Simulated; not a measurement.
Problem. These are the eigenvalues of the occupied orbitals of an atom or ion with whole-number occupations (eV). Calculated with a radial shooting solver on a logarithmic mesh with Libxc functionals: scalar-relativistic Kohn-Sham, PBE, spin-polarised, spherical densities, finite nucleus; Fermi nuclear charge, rms radius of each element as measured or else 0.836 A^(1/3) + 0.57 fm.

orbital  eigenvalue
1s up     -114017.7
1s down   -114017.7
2s up     -24399.31
2s down   -24394.29
2p up     -21094.88
2p down   -21090.62
3s up     -8864.175
3s down   -8858.076
3p up     -7927.145
3p down   -7921.202
3d up     -7139.691
3d down   -7132.288

Which element is it, and in what charge state? The configuration may be excited. Open shells, if any, are filled with parallel spins first.

Solution. Z = 90, thorium, charge +63: Th63+ in [Ar] 3d9. The list shows which subshells hold electrons but not how many an open one holds; the 1s level, -4190.1 hartree, gives Z - s = 91.5 by -(Z - s)^2/2, which with screening and relativity narrows Z to a few neighbours, and the depths of the outer levels then fix element, charge and occupations together.

Time and hardware: the calculation behind this took 0.15 s of wall time on one thread (processor not recorded).
